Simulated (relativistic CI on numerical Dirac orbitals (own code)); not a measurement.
Cf²¹⁺: computed level list

These numbers are calculated, not measured: Dirac-Coulomb-Breit CI, separate exchange-only KLI orbitals for each configuration, model QED (radiative potential, 1s self-energy scaled to tabulated hydrogen-like ionisation energies), unscaled Slater integrals (own radial code, finite nucleus).

CI space (outside the closed core [Kr] 4d10): 4f14.5s2.5p6.5d9, 4f14.5s2.5p6.5d8.5f, 4f14.5s2.5p5.5d10, 4f14.5s2.5p6.5d8.6s, 4f14.5s2.5p6.5d8.5g, 4f14.5s.5p6.5d10, 4f14.5s2.5p5.5d9.5f, 4f14.5s2.5p6.5d8.6p, 4f14.5s2.5p6.5d7.5f.6s, 4f14.5s2.5p6.5d7.6s.6p, 4f14.5s2.5p6.5d8.6d, 4f14.5s2.5p5.5d9.5g, 4f14.5s.5p6.5d9.5f, 4f14.5s2.5p5.5d9.6s, 4f14.5s2.5p6.5d8.7s, 4f14.5s2.5p6.5d8.6f, 4f14.5s2.5p6.5d7.5f.5g, 4f14.5s2.5p6.5d8.7p, 4f14.5s2.5p6.5d8.7f, 4f14.5s2.5p6.5d8.8p, 4f14.5s2.5p5.5d9.6d, 4f13.5s2.5p6.5d10, 4f14.5s.5p6.5d8.6s.6p, 4f14.5s2.5p6.5d7.6s2, 4f14.5s2.5p6.5d6.5f.6s2, 4f14.5s2.5p6.5d6.5g.6s2, 4f14.5s2.5p5.5d7.5f.6s2, 4f14.5p6.5d10.6s, 4f14.5p5.5d10.5f.6s. Double excitations out of closed p, d and f shells are left out; levels of such configurations are missing from the list, as are those of other unlisted configurations, and high levels can miss mixing partners.

The lowest level is 4f14.5s2.5p6.5d9 2D_5/2, with 100 % of that term; Hund's rules for 4f14.5s2.5p6.5d9 give 2D with J = 5/2, in agreement.

| No. | Configuration | Term | J | E (cm⁻¹) | % | Landé g | Lifetime (s) |
| --- | --- | --- | --- | --- | --- | --- | --- |
| 1 | 4f14.5s2.5p6.5d9 | 2D | 5/2 | 0 | 100 | 1.198 |  |
| 2 | 4f14.5s2.5p6.5d9 | 2D | 3/2 | 119370 | 100 | 0.797 | 3.65e-05 |
| 3 | 4f14.5s2.5p6.5d8.6s | 4F | 9/2 | 1014882 | 89 | 1.307 | 1.27e-06 |
| 4 | 4f14.5s2.5p6.5d8.6s | 2F | 7/2 | 1028677 | 58 | 1.134 | 7.44e-08 |
| 5 | 4f14.5s2.5p6.5d8.6s | 2D | 5/2 | 1036613 | 47 | 1.357 | 2.23e-07 |
| 6 | 4f14.5s2.5p6.5d8.6s | 2D | 3/2 | 1042858 | 51 | 0.982 | 9.11e-08 |
| 7 | 4f14.5s2.5p5.5d10 | 2P° | 3/2 | 1049558 | 65 | 1.371 | 3.48e-10 |
| 8 | 4f14.5s2.5p6.5d8.5f | 4F° | 5/2 | 1076496 | 29 | 1.162 | 3.66e-09 |
| 9 | 4f14.5s2.5p6.5d8.6s | 2S | 1/2 | 1078269 | 45 | 2.109 | 1.26e-07 |
| 10 | 4f14.5s2.5p6.5d8.5f | 4F° | 7/2 | 1082116 | 49 | 1.208 | 2.17e-09 |
| 11 | 4f14.5s2.5p6.5d8.5f | 4D° | 3/2 | 1088289 | 27 | 1.316 | 5.41e-10 |
| 12 | 4f14.5s2.5p6.5d8.5f | 4F° | 9/2 | 1096612 | 41 | 1.198 | 3.03e-06 |
| 13 | 4f14.5s2.5p6.5d8.5f | 2F° | 5/2 | 1097816 | 38 | 1.131 | 3.24e-10 |
| 14 | 4f14.5s2.5p6.5d8.5f | 2I° | 13/2 | 1098231 | 38 | 1.083 |  |
| 15 | 4f14.5s2.5p6.5d8.5f | 4H° | 11/2 | 1105129 | 42 | 1.131 | 6.24e-05 |
| 16 | 4f14.5s2.5p6.5d8.5f | 4I° | 15/2 | 1110707 | 86 | 1.180 | 3.75e-02 |
| 17 | 4f14.5s2.5p6.5d8.5f | 2P° | 1/2 | 1111458 | 45 | 1.261 | 1.15e-09 |
| 18 | 4f14.5s2.5p6.5d8.5f | 4D° | 7/2 | 1111891 | 32 | 1.182 | 2.65e-09 |
| 19 | 4f14.5s2.5p6.5d8.5f | 2D° | 3/2 | 1115723 | 48 | 0.969 | 2.85e-10 |
| 20 | 4f14.5s2.5p6.5d8.5f | 2G° | 9/2 | 1116800 | 49 | 1.094 | 1.42e-05 |
| 21 | 4f14.5s2.5p6.5d8.5f | 4H° | 13/2 | 1119534 | 68 | 1.176 | 1.58e-02 |
| 22 | 4f14.5s2.5p6.5d8.5f | 2H° | 9/2 | 1126982 | 29 | 1.045 | 3.57e-06 |
| 23 | 4f14.5s2.5p6.5d8.5f | 2P° | 1/2 | 1130624 | 50 | 0.451 | 7.90e-10 |
| 24 | 4f14.5s2.5p6.5d8.5f | 2F° | 7/2 | 1131631 | 39 | 1.036 | 2.77e-09 |
| 25 | 4f14.5s2.5p6.5d8.6s | 4F | 7/2 | 1133217 | 70 | 1.204 | 1.16e-07 |
| 26 | 4f14.5s2.5p6.5d8.5f | 2H° | 11/2 | 1133889 | 45 | 1.142 | 1.21e-05 |
| 27 | 4f14.5s2.5p6.5d8.6s | 4F | 5/2 | 1134866 | 72 | 1.023 | 2.12e-07 |
| 28 | 4f14.5s2.5p6.5d8.5f | 2D° | 5/2 | 1147821 | 31 | 1.132 | 5.62e-09 |
| 29 | 4f14.5s2.5p6.5d8.5f | 2G° | 9/2 | 1149272 | 42 | 1.126 | 6.38e-06 |
| 30 | 4f14.5s2.5p6.5d8.6s | 4P | 3/2 | 1152192 | 67 | 1.369 | 5.08e-07 |
| 31 | 4f14.5s2.5p6.5d8.6s | 4P | 5/2 | 1153773 | 43 | 1.246 | 8.30e-08 |
| 32 | 4f14.5s2.5p6.5d8.5f | 4G° | 11/2 | 1158458 | 47 | 1.158 | 7.98e-05 |
| 33 | 4f14.5s2.5p6.5d8.5f | 2P° | 3/2 | 1158617 | 24 | 1.339 | 1.69e-11 |
| 34 | 4f14.5s2.5p6.5d8.6s | 2P | 3/2 | 1163971 | 57 | 1.268 | 5.66e-08 |
| 35 | 4f14.5s2.5p6.5d8.6s | 2G | 9/2 | 1165752 | 89 | 1.134 | 9.93e-08 |
| 36 | 4f14.5s2.5p6.5d8.5f | 2P° | 3/2 | 1166280 | 33 | 1.198 | 1.35e-10 |
| 37 | 4f14.5s2.5p6.5d8.6s | 2G | 7/2 | 1168554 | 85 | 0.925 | 9.75e-08 |
| 38 | 4f14.5s2.5p6.5d8.6s | 2P | 1/2 | 1169955 | 69 | 1.284 | 4.87e-08 |
| 39 | 4f14.5s2.5p6.5d8.5f | 2F° | 5/2 | 1171303 | 36 | 0.937 | 1.43e-10 |
| 40 | 4f14.5s2.5p6.5d8.5f | 4G° | 7/2 | 1171817 | 40 | 1.050 | 1.11e-11 |
| 41 | 4f14.5s2.5p6.5d8.5f | 4F° | 5/2 | 1175988 | 30 | 1.060 | 1.05e-11 |
| 42 | 4f14.5s2.5p6.5d8.5f | 4F° | 3/2 | 1187068 | 78 | 0.520 | 2.03e-09 |
| 43 | 4f14.5s2.5p6.5d8.5f | 2F° | 7/2 | 1192324 | 41 | 1.162 | 6.85e-10 |
| 44 | 4f14.5s2.5p6.5d8.5f | 4D° | 1/2 | 1197996 | 48 | 1.079 | 6.76e-09 |
| 45 | 4f14.5s2.5p6.5d8.5f | 4F° | 5/2 | 1201756 | 39 | 0.925 | 1.84e-10 |
| 46 | 4f14.5s2.5p6.5d8.5f | 4D° | 3/2 | 1209939 | 43 | 1.125 | 9.28e-10 |
| 47 | 4f14.5s2.5p6.5d8.5f | 4I° | 11/2 | 1211608 | 62 | 0.977 | 3.03e-05 |
| 48 | 4f14.5s2.5p6.5d8.5f | 2G° | 9/2 | 1212264 | 38 | 1.055 | 8.54e-07 |
| 49 | 4f14.5s2.5p6.5d8.5f | 4H° | 7/2 | 1215995 | 28 | 0.960 | 2.73e-10 |
| 50 | 4f14.5s2.5p6.5d8.5f | 4P° | 1/2 | 1222438 | 48 | 1.446 | 6.79e-08 |
| 51 | 4f14.5s2.5p6.5d8.5f | 4F° | 9/2 | 1224558 | 40 | 1.168 | 1.98e-06 |
| 52 | 4f14.5s2.5p6.5d8.5f | 2K° | 13/2 | 1224708 | 68 | 0.988 | 7.18e-05 |
| 53 | 4f14.5s2.5p6.5d8.5f | 2D° | 5/2 | 1229218 | 51 | 1.103 | 3.76e-09 |
| 54 | 4f14.5s2.5p6.5d8.5f | 4G° | 9/2 | 1230939 | 31 | 1.006 | 1.88e-07 |
| 55 | 4f14.5s2.5p6.5d8.5f | 2G° | 7/2 | 1231197 | 34 | 1.098 | 9.71e-10 |
| 56 | 4f14.5s2.5p6.5d8.5f | 2I° | 13/2 | 1232289 | 41 | 1.087 | 3.11e-05 |
| 57 | 4f14.5s2.5p6.5d8.5f | 2D° | 3/2 | 1236154 | 35 | 1.093 | 4.20e-10 |
| 58 | 4f14.5s2.5p6.5d8.5f | 2S° | 1/2 | 1237685 | 35 | 0.919 | 8.63e-11 |
| 59 | 4f14.5s2.5p6.5d8.5f | 4H° | 11/2 | 1238802 | 47 | 1.142 | 5.33e-06 |
| 60 | 4f14.5s2.5p6.5d8.5f | 2F° | 7/2 | 1238910 | 68 | 1.068 | 6.53e-10 |
| 61 | 4f14.5s2.5p6.5d8.5f | 2F° | 5/2 | 1240802 | 31 | 1.180 | 1.42e-10 |
| 62 | 4f14.5s2.5p6.5d8.5f | 4D° | 3/2 | 1246748 | 46 | 1.148 | 5.09e-10 |
| 63 | 4f14.5s2.5p6.5d8.5f | 2K° | 15/2 | 1247289 | 86 | 1.084 | 9.52e-05 |
| 64 | 4f14.5s2.5p6.5d8.5f | 2F° | 5/2 | 1251012 | 28 | 0.958 | 3.80e-10 |
| 65 | 4f14.5s2.5p6.5d8.5f | 2H° | 9/2 | 1253224 | 30 | 1.035 | 1.43e-08 |
| 66 | 4f14.5s2.5p6.5d8.5f | 2G° | 7/2 | 1254124 | 42 | 1.049 | 1.93e-09 |
| 67 | 4f14.5s2.5p6.5d8.5f | 4G° | 11/2 | 1256531 | 40 | 1.096 | 3.81e-06 |
| 68 | 4f14.5s2.5p6.5d8.5f | 4D° | 5/2 | 1258275 | 43 | 1.100 | 2.07e-09 |
| 69 | 4f14.5s2.5p6.5d8.5f | 4G° | 7/2 | 1261020 | 36 | 1.045 | 4.92e-10 |
| 70 | 4f14.5s2.5p6.5d8.6s | 4F | 3/2 | 1261141 | 53 | 0.639 | 1.43e-07 |

Energies count from the lowest computed level; ° marks odd parity; lifetimes are radiative, by E1, M1, E2, M2, E3 decay to levels of this space only; some are left blank where a channel outside the calculation adds to the decay or the decay crosses a small, uncertain gap.

The mean weight of the leading LS term, summed over parents, in these 70 levels is 49 %, and that of the leading jj configuration (from the same eigenvectors) 84 %, so jj coupling describes them better and the LS labels are nominal.

At this charge energies of transitions that change n are usually good to better than 1 %, and those within a shell (Δn = 0) to a few per cent.

LS names give the leading component of a level, which can be under half, so a name can repeat, a term be missing and a line seem to break the LS rules.

Time and hardware: the calculation behind this took 8.2 s on one thread of Intel Xeon 6975P-C (Granite Rapids). The host was shared with other jobs.
